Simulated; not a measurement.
`NC(O)(F)[SiH3]`. The species carries charge 0 and has multiplicity 1.

```json
{"atom": "N1", "x (Å)": "0.0739", "y (Å)": "1.1353", "z (Å)": "-1.1069"}
{"atom": "C2", "x (Å)": "-0.2319", "y (Å)": "-0.1014", "z (Å)": "-0.4972"}
{"atom": "O3", "x (Å)": "-1.6045", "y (Å)": "-0.2070", "z (Å)": "-0.2601"}
{"atom": "F4", "x (Å)": "0.0962", "y (Å)": "-1.1046", "z (Å)": "-1.4106"}
{"atom": "Si5", "x (Å)": "0.8297", "y (Å)": "-0.3991", "z (Å)": "1.0805"}
{"atom": "H6", "x (Å)": "-0.5363", "y (Å)": "1.2875", "z (Å)": "-1.9048"}
{"atom": "H7", "x (Å)": "-0.0478", "y (Å)": "1.8992", "z (Å)": "-0.4553"}
{"atom": "H8", "x (Å)": "-1.7963", "y (Å)": "-1.0826", "z (Å)": "0.0939"}
{"atom": "H9", "x (Å)": "0.6925", "y (Å)": "0.7867", "z (Å)": "1.9662"}
{"atom": "H10", "x (Å)": "0.2728", "y (Å)": "-1.5958", "z (Å)": "1.7657"}
{"atom": "H11", "x (Å)": "2.2516", "y (Å)": "-0.6182", "z (Å)": "0.7286"}
```

(1) List the harmonic frequencies (cm⁻¹, unscaled) at PBE0-D4/def2-TZVP. (Best estimate.)

(2) Is this a minimum?

(3) Give the ideal-gas thermochemistry at 298.15 K and 1 bar (rigid rotor, harmonic oscillator; point group C1, symmetry number 1).

(4) And at 400, 500, 600, 800 and 1000 K?

## Answers

(1) Computed: 144, 188, 203, 212, 369, 407, 461, 508, 629, 645, 695, 820, 900, 931, 939, 962, 1077, 1130, 1294, 1373, 1645, 2223, 2233, 2261, 3509, 3619, 3826.

(2) Yes, all 27 modes are real.

(3) Zero-point energy 198.6 kJ/mol; H(298) − E = 219.5 kJ/mol; entropy 336.8 J/(mol·K), of which translation 165.7, rotation 110.5, vibration 60.7; G(298) − E = 119.1 kJ/mol.

(4) 
| T (K) | H − E (kJ/mol) | S (J/mol/K) | G − E (kJ/mol) |
| --- | --- | --- | --- |
| 400 | 232.2 | 373.4 | 82.9 |
| 500 | 246.8 | 405.9 | 43.9 |
| 600 | 263.0 | 435.3 | 1.8 |
| 800 | 298.9 | 486.8 | -90.6 |
| 1000 | 338.3 | 530.7 | -192.4 |

Wall-clock times of runs on this molecule (11 atoms): PBE0-D4/def2-TZVP relaxation, 24 s; PBE0-D4/def2-TZVP vibrational analysis, 1.9 min. They ran on 4 threads of Arm Neoverse V2. The hosts were shared, so the times are rough. The program was a development build.
